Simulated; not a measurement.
Total energies of Cu(AsH3)(SeMe) (CH₆AsCuSe) from the program at PBE-D4/def2-TZVP, gas phase (1 Eh = 27.2114 eV = 2625.5 kJ/mol). The reference geometry is relaxed at PBE-D4/def2-SVP.

| state | geometry | energy (Eh) |
| --- | --- | --- |
| charge 0 singlet | reference | -6318.73162 |
| charge 1 doublet | reference | -6318.47005 |
| charge 0 triplet | relaxed at PBE-D4/def2-SVP | -6318.64396 |
| free Cu atom (doublet) | – | -1640.24447 |
| free As atom (quartet) | – | -2235.47024 |
| free H atom (doublet) | – | -0.49962 |
| free Se atom (triplet) | – | -2401.12489 |
| free C atom (triplet) | – | -37.79597 |

(1) Work out the vertical ionisation energy to the doublet.

(2) Which of the charge 0 states is lowest, and how far above it are the others?

(3) What is the binding energy per atom against free atoms?

(1) E(charge 1 doublet) − E(charge 0 singlet) = -6318.47005 − (-6318.73162) = 0.26157 Eh = 7.12 eV. For comparison, −ε of the highest occupied level is 4.25 eV at this level, 2.87 eV less.

(2) The singlet. triplet: -6318.64396 − (-6318.73162) = 0.08766 Eh = 230.2 kJ/mol.

(3) Atoms: 1 × (-1640.24447) + 1 × (-2235.47024) + 6 × (-0.49962) + 1 × (-2401.12489) + 1 × (-37.79597) = -6317.63329 Eh. Binding: -6317.63329 − (-6318.73162) = 1.09833 Eh = 29.89 eV, or 2.99 eV for each of 10 atoms (no zero-point energy, no counterpoise term).

Timing: 3 timed runs behind this (PBE-D4/def2-TZVP single point; inputs of 10 atoms) took 2.6 to 6 s of wall time each, on 4 threads of Arm Neoverse V2. Launch command: `dft run in.yaml --threads 4 --pin off --events-out ev --progress --plain --max-ram 4787MiB`. The hosts were shared with other jobs. The program was a development build.
